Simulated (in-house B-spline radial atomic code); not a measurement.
Ionisation energies with and without relativity, with size and susceptibility from the Dirac run. Dirac energy differences include first-order Breit, QED and recoil terms. NIST's values go from ground level to ground level; the uncertainty of those that are theory runs from under 0.1 % in few-electron ions to several per cent in heavy many-electron ones. Computed with a radial B-spline atomic code at the basis-set limit: non-relativistic Hartree-Fock and Dirac-Hartree-Fock, averages of the configuration (point nuclei without relativity, finite nuclei with it).

For ions that NIST doesn't list, the configuration is carried over from the isoelectronic series.

```tsv
ion	configuration	configuration after	ionisation non-relativistic (eV)	ionisation Dirac Breit and QED (eV)	tabulated value (eV)	radius at density 0.001 (bohr)	diamagnetic susceptibility (10⁻⁶ cm³/mol)
Lr5+	[Rn] 5f12	[Rn] 5f11	94.00	80.80	80	2.961	-31.866
Rf5+	[Rn] 5f13	[Rn] 5f12	96.07	82.36	77	2.936	-31.554
Db5+	[Rn] 5f14	[Rn] 5f13	?	?	?	?	?
Sg5+	[Rn] 5f14 6d1	[Rn] 5f14	59.56	57.06	59.3	3.103	-32.463
Bh5+	[Rn] 5f14 6d2	[Rn] 5f14 6d1	?	?	?	?	?
Hs5+	[Rn] 5f14 6d3	[Rn] 5f14 6d2	64.39	61.71	64	3.228	-34.287
Mt5+	[Rn] 5f14 6d4	[Rn] 5f14 6d3	?	?	-	?	?
Ds5+	[Rn] 5f14 6d5	[Rn] 5f14 6d4	69.24	66.37	65	3.228	-35.499
Rg5+	[Rn] 5f14 6d5 7s1	[Rn] 5f14 6d5	51.26	63.03	-	3.366	-37.239
Cn5+	[Rn] 5f14 6d5 7s2	[Rn] 5f14 6d5 7s1	-	65.57	-	3.419	-38.696
Fl5+	[Rn] 5f14 6d7 7s2	[Rn] 5f14 6d6 7s2	86.47	80.09	-	3.325	-38.881
```

Question: Fill in the row of Db5+.

Answer: ionisation non-relativistic (eV): 98.12; ionisation Dirac Breit and QED (eV): 83.89; tabulated value (eV): 86; radius at density 0.001 (bohr): 2.911; diamagnetic susceptibility (10⁻⁶ cm³/mol): -31.242.

Question: Fill in the row of Bh5+.

Answer: ionisation non-relativistic (eV): 61.98; ionisation Dirac Breit and QED (eV): 59.38; tabulated value (eV): 62.1; radius at density 0.001 (bohr): 3.192; diamagnetic susceptibility (10⁻⁶ cm³/mol): -33.466.

Question: Fill in the row of Mt5+.

Answer: ionisation non-relativistic (eV): 66.81; ionisation Dirac Breit and QED (eV): 64.04; radius at density 0.001 (bohr): 3.236; diamagnetic susceptibility (10⁻⁶ cm³/mol): -34.956.

Run times: 43 timed runs behind this took 0.09 to 2.2 s of wall time each (median 1.5 s), on one thread (processor not recorded).
